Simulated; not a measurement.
Results of a calculation; reference values are marked as such.
Species: Sg X. Configuration: [Rn] 5f11. Level of theory: scalar-relativistic Kohn-Sham, BLYP, spin-polarised, spherical densities, finite nucleus; open shells are filled with parallel spins first (spin-orbit coupling, left out, can overturn this in heavy ions); Fermi nuclear charge, rms radius 5.97 fm (estimated from 0.836 A^(1/3) + 0.57 fm) (a radial shooting solver on a logarithmic mesh with Libxc functionals).

Normalised radial functions P(r) = r R(r), r in bohr:

```
   r/bohr * 6s up, o 5f up, + 6p down (the largest magnitude, 1.19, reaches the edge; | marks zero, & curves that meet)
 0.001983                             &   *
 0.002624                             &   *
   0.0035                             o+  *
 0.004668                             o+  *
 0.006176                             o +*
 0.008237                             o &
  0.01099                             &  +
  0.01465                           * o   +
  0.01939                         *   o    +
  0.02586                       *     o    +
  0.03449                        *    |o  +
  0.04563                           * |&
  0.06086                          +  |  o*
  0.08118                      +      |     o *
   0.1083                       +     |    *    o
   0.1433                         *   |+            o
   0.1911                  *          |        +      o
   0.2548                        *    |       +  o
   0.3372                         +  o|         *
   0.4497            o  +             |              *
   0.5998  o                   +    * |
      0.8  o   *                      |           +
    1.059  *       o                  |                       +
    1.412             *     o         |                     +
    1.883                        * o  |          +
    2.491                            &|  +
    3.323                             &
```

6s up: eigenvalue -222.54 eV, 5 radial nodes at r = 0.0116, 0.0497, 0.129, 0.280, 0.586 bohr, <r> = 1.03 bohr, 90 % of the charge inside 1.44 bohr. 5f up: eigenvalue -168.21 eV, 1 radial node at r = 0.331 bohr, <r> = 0.800 bohr, 90 % of the charge inside 1.21 bohr. 6p down: eigenvalue -163.32 eV, 4 radial nodes at r = 0.0490, 0.139, 0.312, 0.675 bohr, <r> = 1.24 bohr, 90 % of the charge inside 1.74 bohr.

The run behind this took 0.54 s of wall time on one thread (processor not recorded).
